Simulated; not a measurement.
An input meant for cis-ZrF2(amdMe)2 (C₈H₁₈F₂N₄Zr) (charge 0, singlet).

```yaml
crystal:
  periodic: [false, false, false]
  atoms:
    - {symbol: Zr, position_ang: [1.165903, 0.095748, 1.266259]}
    - {symbol: F, position_ang: [0.804309, -0.663540, 2.873303]}
    - {symbol: F, position_ang: [2.798605, 0.690030, 1.508872]}
    - {symbol: N, position_ang: [-1.145515, 0.605324, 1.128451]}
    - {symbol: C, position_ang: [-2.434513, -0.093124, 1.579792]}
    - {symbol: C, position_ang: [-1.087415, 1.782361, 0.719779]}
    - {symbol: C, position_ang: [-2.239585, 2.766882, 0.909709]}
    - {symbol: N, position_ang: [0.446289, 2.113168, 0.731265]}
    - {symbol: C, position_ang: [0.910327, 3.409944, 0.439046]}
    - {symbol: H, position_ang: [-2.885677, 0.538788, 2.359977]}
    - {symbol: H, position_ang: [-2.471159, -1.232603, 1.510062]}
    - {symbol: H, position_ang: [-3.165208, 0.067620, 0.706704]}
    - {symbol: H, position_ang: [-2.667070, 2.967612, 1.711321]}
    - {symbol: H, position_ang: [-2.934327, 2.296512, 0.055383]}
    - {symbol: H, position_ang: [-1.613116, 3.702823, 0.378896]}
    - {symbol: H, position_ang: [2.011661, 3.346079, 0.541051]}
    - {symbol: H, position_ang: [0.529988, 4.142068, 1.271007]}
    - {symbol: H, position_ang: [0.678776, 3.773884, -0.642597]}
    - {symbol: N, position_ang: [1.101823, -1.986756, 0.356099]}
    - {symbol: C, position_ang: [0.864447, -3.585998, 0.739350]}
    - {symbol: C, position_ang: [0.964640, -1.772208, -0.929327]}
    - {symbol: C, position_ang: [0.957303, -2.679792, -2.063330]}
    - {symbol: N, position_ang: [0.985542, -0.511494, -1.195495]}
    - {symbol: C, position_ang: [1.235783, 0.324339, -2.489653]}
    - {symbol: H, position_ang: [-0.013833, -4.085352, 0.398426]}
    - {symbol: H, position_ang: [0.697039, -3.518084, 1.991482]}
    - {symbol: H, position_ang: [1.549081, -4.206367, 0.246742]}
    - {symbol: H, position_ang: [0.194932, -2.202655, -3.046143]}
    - {symbol: H, position_ang: [0.528661, -3.639335, -1.805342]}
    - {symbol: H, position_ang: [1.779625, -2.993880, -2.352150]}
    - {symbol: H, position_ang: [1.115571, 1.223310, -2.054129]}
    - {symbol: H, position_ang: [0.192921, -0.125351, -2.927588]}
    - {symbol: H, position_ang: [1.844242, 0.193477, -2.889609]}
basis:
  gaussian: {orbitals: STO-3G}
hamiltonian: {xc: {name: rPW86-PBE}, dispersion: d3bj}
scf: {lower_state_search: light}
relax: {f_tol: 0.001, max_steps: 2}
output: {forces: true}
```

```sh
$ dft run in.yaml --threads 2 --pin off --events-out ev --progress --plain --max-ram 22528MiB --backend cuda --devices 0, --max-vram 18GiB
```

(1) Predict how the program answers.

## Answers

(1) The SCF steps converged, but the relaxation ran out of steps. The relaxation is allowed too few steps for its threshold.
```
Functional definition: rPW86-PBE
1744 factors; integrals over basis functions are off by at most 2.2e-5 eV
mean field evaluation 1: about -115151.1613 eV, gradient 4.1e1 eV
mean field evaluation 2: about -115113.0142 eV, gradient 1.1e2 eV
mean field evaluation 4: about -115155.5795 eV, gradient 8.1e0 eV
mean field evaluation 8: about -115155.7933 eV, gradient 7.2e-1 eV
mean field evaluation 16: about -115155.3468 eV, gradient 2.3e-3 eV
mean field -115155.34679845 eV, -4231.8809397455 hartree, gradient 4.3e-5 eV, S^2 0.000000; 0 other end points of the search recorded, 0 dependent functions left out
reference -115155.34693453 eV, -4231.8809447463 hartree; 76, 76 occupied and 39, 39 virtual orbitals, 1744 factors
relax step   1: F+E_penalty+E_count = -115156.36018563 eV  Δ(F+E_penalty+E_count) = +0.000e0 eV  max|allowed force component| = 3.966e1 eV/Å  Δτ_max = 0.0000 Å  (32 SCF iters, accepted)
1744 factors; integrals over basis functions are off by at most 2.0e-5 eV
mean field -115168.26652424 eV, -4232.3557309111 hartree, gradient 2.6e-5 eV, S^2 0.000000; 0 other end points of the search recorded, 0 dependent functions left out
reference -115168.26666071 eV, -4232.3557359263 hartree; 76, 76 occupied and 39, 39 virtual orbitals, 1744 factors
relax step   2: F+E_penalty+E_count = -115169.27256883 eV  Δ(F+E_penalty+E_count) = -1.291e1 eV  max|allowed force component| = 4.645e0 eV/Å  Δτ_max = 0.1947 Å  (38 SCF iters, accepted)
Error: geometry relaxation did not converge after 2 steps: max|allowed force component| = 4.64e0 eV/Å (threshold 1.0e-3). Raise `relax.max_steps` over both its present limit and 2, loosen `relax.f_tol`, or start from a geometry closer to equilibrium. Where this run's directory can be resumed (`checkpoint.write`), a resume goes on for up to `relax.max_steps` more
```

Timing: the run behind this (33 atoms in its input) lasted 15 s of wall time on one NVIDIA H100 GPU, with 2 threads of AMD EPYC 7R13. The host and GPU were shared, so the time is rough. The program was a development build.
